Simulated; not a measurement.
```yaml
crystal:
  periodic: [false, false, false]
  atoms:
    - {symbol: Ga, position_ang: [-0.768167, -1.881189, -0.162700]}
    - {symbol: Ga, position_ang: [1.998341, -1.958207, 0.261557]}
    - {symbol: Ga, position_ang: [0.799903, 0.810901, 0.127494]}
    - {symbol: Ga, position_ang: [-1.452523, 2.494896, -0.653849]}
    - {symbol: As, position_ang: [0.806106, 3.004741, -0.838419]}
    - {symbol: As, position_ang: [-1.624494, 0.064320, 0.980447]}
    - {symbol: As, position_ang: [3.051557, 0.033810, 0.653888]}
    - {symbol: As, position_ang: [0.559737, -3.809338, -0.130799]}
    - {symbol: As, position_ang: [-3.370461, 1.240066, -0.237621]}
basis:
  gaussian: {orbitals: def2-TZVPD, initial_orbitals: start.molden}
total_charge: -1
hamiltonian: {xc: pbe0, dispersion: d4}
scf: {omitted_lower_state_checks: [starts]}
output: {orbitals: {seedname: orbitals}}
```

The file start.molden holds the orbitals of an earlier run on this structure, at another level or in another basis.

```sh
$ dft run in.yaml --threads 4 --pin off --events-out ev --progress --plain --max-ram 6963MiB
```

(1) Does this run fit into the memory that it is given?

## Answers

(1) No. It has 486 basis functions, and the program plans for 9 GiB where 7 GiB are given.

Time and hardware: the PBE0-D4/def2-TZVPD single point behind this (9 atoms in its input) lasted 26 s of wall time on 4 threads of Intel Xeon at 2.5 GHz. The host was shared with other jobs. The program was a development build.
